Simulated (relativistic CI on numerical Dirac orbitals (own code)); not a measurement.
# Line list: Electric-dipole lines, Pa2+

Method of calculation: Dirac-Coulomb-Breit CI, KLI orbitals optimised for each configuration, model QED, valence Slater integrals scaled by 0.85, P86 correlation energy added to each configuration (own radial code, finite nucleus).

Configurations in the expansion (outside the closed core [Rn]): 5f2 6d, 5f 6d2, 5f3, 6d3, 5f 7s2, 5f2 7p, 6d2 7s, 5f 6d 7p, 6d 7s2, 5f2 6f, 5f 7s 7p, 5f2 7d, 5f 6d 5g, 5f2 8s, 5f 6d 7d, 6d2 7p, 5f2 8p, 5f 6d 8s, 5f 6d 8p, 6d 7s 7p, 5f 6f 7p, 6d 6f 7p, 5f2 9s, 6d 5g2, 5f 7s 8s, 5f 7p2, 5f2 8d, 5f 6d 6f, 6d2 6f, 5f 6d 9s, 5f2 5g, 5f2 7f, 5f2 9p, 5f 6d 8d, 5f 8s2, 5f 5g 7p. Levels of other configurations are missing.

```
λ vac (nm)                 Lower                   Upper   A (s⁻¹)  E lower (cm⁻¹)  E upper (cm⁻¹)
    193.40    5f 6d2 4I°_9/2 [8]   5f 6d 7p 4H_7/2 [312]  9.58e+07          5311.0         57017.8
    197.26  5f 6d2 4I°_11/2 [17]   5f 6d 7p 4H_9/2 [331]  1.01e+08          8907.2         59600.8
    202.47  5f 6d2 4I°_11/2 [17]   5f 6d 7p 4H_9/2 [320]  1.12e+08          8907.2         58297.7
    209.82    5f2 6d 4K_11/2 [1]   5f2 7p 2I°_11/2 [248]  2.58e+07             0.0         47659.4
    215.53    5f2 6d 4K_11/2 [1]    5f2 7p 2H°_9/2 [242]  2.54e+07             0.0         46397.1
    223.80   5f2 6d 2I_11/2 [16]    5f2 7p 4F°_9/2 [283]  8.49e+07          8599.9         53282.0
    224.65  5f 6d2 4I°_11/2 [17]  5f 6d 7p 4I_11/2 [285]  8.82e+07          8907.2         53421.0
    226.53   5f 6d2 4H°_7/2 [12]   5f 6d 7p 4G_5/2 [271]  1.65e+08          7269.6         51412.9
    227.56    5f2 6d 4H_9/2 [11]    5f2 7p 4G°_7/2 [268]  1.26e+08          7069.3         51013.8
    228.47    5f2 6d 4K_13/2 [4]   5f2 7p 2I°_11/2 [248]  9.52e+07          3889.5         47659.4
    228.72   5f2 6d 4H_11/2 [23]    5f2 7p 2G°_9/2 [288]  1.07e+08         10182.8         53905.2
    229.34   5f2 6d 4I_13/2 [19]   5f2 7p 4G°_11/2 [277]  6.78e+07          9087.0         52689.6
    229.90    5f2 6d 2H_11/2 [6]   5f2 7p 2I°_11/2 [248]  4.08e+07          4163.0         47659.4
    230.37   5f2 6d 4I_13/2 [20]   5f2 7p 4G°_11/2 [277]  1.00e+08          9281.9         52689.6
    230.77   5f2 6d 4K_15/2 [13]   5f2 7p 4I°_13/2 [269]  2.10e+08          7693.1         51026.5
    232.45   5f2 6d 4K_17/2 [31]   5f2 7p 4I°_15/2 [294]  3.48e+08         11382.3         54402.6
    235.91     5f2 6d 2H_9/2 [5]    5f2 7p 2H°_9/2 [242]  7.13e+07          4007.6         46397.1
    236.46   5f 6d2 4H°_7/2 [12]   5f 6d 7p 4H_7/2 [257]  1.55e+08          7269.6         49560.7
    236.60   5f2 6d 4I_15/2 [39]   5f2 7p 4I°_15/2 [294]  1.09e+08         12138.0         54402.6
    236.70     5f2 6d 2H_9/2 [5]    5f2 7p 2G°_7/2 [241]  1.53e+08          4007.6         46254.4
    237.24    5f2 6d 4G_9/2 [15]    5f2 7p 4G°_9/2 [264]  6.81e+07          8367.4         50519.2
    238.55   5f2 6d 2I_11/2 [16]    5f2 7p 4G°_9/2 [264]  8.18e+07          8599.9         50519.2
    239.25    5f 6d2 4I°_9/2 [8]   5f 6d 7p 4I_9/2 [245]  1.02e+08          5311.0         47108.8
    239.98   5f2 6d 4I_13/2 [19]   5f2 7p 2I°_11/2 [266]  1.12e+08          9087.0         50757.1
    243.40    5f2 6d 2H_11/2 [6]    5f2 7p 2G°_9/2 [233]  1.66e+08          4163.0         45247.2
    248.59   5f2 6d 4I_11/2 [10]    5f2 7p 2H°_9/2 [242]  4.22e+07          6170.3         46397.1
    251.19   5f2 6d 4K_15/2 [13]   5f2 7p 4I°_13/2 [246]  1.13e+08          7693.1         47502.9
    252.29     5f2 6d 4G_5/2 [3]    5f2 7p 2D°_3/2 [220]  9.01e+07          2712.8         42349.2
    255.40    5f2 6d 4K_13/2 [4]   5f2 7p 4I°_11/2 [228]  1.76e+08          3889.5         43044.3
    256.75     5f2 6d 4G_5/2 [3]    5f2 7p 4G°_5/2 [217]  6.31e+07          2712.8         41661.1
    257.15   5f2 6d 4I_15/2 [39]   5f2 7p 4I°_13/2 [269]  8.24e+07         12138.0         51026.5
    257.81    5f2 6d 4H_9/2 [11]    5f2 7p 4G°_7/2 [238]  5.02e+07          7069.3         45857.3
    259.16  5f2 6d 2L_17/2 [164]   5f2 7p 2K°_15/2 [385]  2.97e+08         28210.2         66795.9
    259.69    5f2 6d 2H_11/2 [6]    5f2 7p 4H°_9/2 [223]  3.00e+07          4163.0         42671.1
    261.64   5f2 6d 4I_13/2 [20]   5f2 7p 4I°_13/2 [246]  5.35e+07          9281.9         47502.9
    264.84    5f2 6d 4K_11/2 [1]    5f2 7p 4I°_9/2 [205]  2.42e+08             0.0         37759.2
    266.98     5f2 6d 4H_7/2 [7]    5f2 7p 4G°_5/2 [217]  1.13e+08          4204.5         41661.1
    267.03   5f2 6d 4I_13/2 [20]   5f2 7p 4G°_11/2 [243]  6.23e+07          9281.9         46730.5
    271.19   5f2 6d 4I_11/2 [10]   5f2 7p 4I°_11/2 [228]  6.92e+07          6170.3         43044.3
    273.97   5f2 6d 4I_11/2 [10]    5f2 7p 4H°_9/2 [223]  8.05e+07          6170.3         42671.1
    275.34     5f2 6d 2H_9/2 [2]    5f2 7p 4H°_7/2 [209]  9.76e+07          2588.3         38906.6
    275.66   5f2 6d 2K_15/2 [91]   5f2 7p 2I°_13/2 [298]  1.38e+08         18646.5         54923.2
    276.29     5f2 6d 4G_5/2 [3]    5f2 7p 4H°_7/2 [209]  3.10e+07          2712.8         38906.6
    284.33     5f2 6d 2H_9/2 [2]    5f2 7p 4I°_9/2 [205]  7.19e+07          2588.3         37759.2
    289.33    5f2 6d 2H_9/2 [25]    5f2 7p 2G°_9/2 [233]  5.88e+07         10684.9         45247.2
```

Terms are leading LS components. Brackets give the number of a level in order of energy, since labels repeat. The list gives strong lines, with weight on those to low levels, without lines whose two gauges differ by over a factor of 2.5, among the lowest 400 of 3084 levels, so that lines to higher ones, which can be the strongest, are missing, and without lines across small gaps between configurations, and without 17 lines that miss the measured interval by over 3.5 %, start from a term whose rates miss tabulated ones by over 60 %, have gauges far apart or, lacking measured levels, span too small a gap for the errors found; lines with a level outside our table were not tested and can miss by more. Levels whose partners in the same complex of configurations lie outside the list can be far off, and so can their lines. Rates are taken at the computed energies, electric ones in the length gauge.

For a near-neutral ion this model can misplace configurations by up to about 10,000 cm⁻¹ (more where the count of f electrons changes) and terms by 10 to 25 % of their spread. Rates follow the energies as ν³ (E1, M1) or ν⁵ (E2), so they and the lifetimes can be off by large factors. The fine structure of a lone outer electron comes out too small, for d and f at times inverted, and misplaced configurations move strength between like terms.

LS names give the leading component of a level, which can be under half, so a name can repeat, a term be missing and a line seem to break the LS rules.

Cost: the run behind this took 7.3 s of wall time on one thread (processor not recorded).
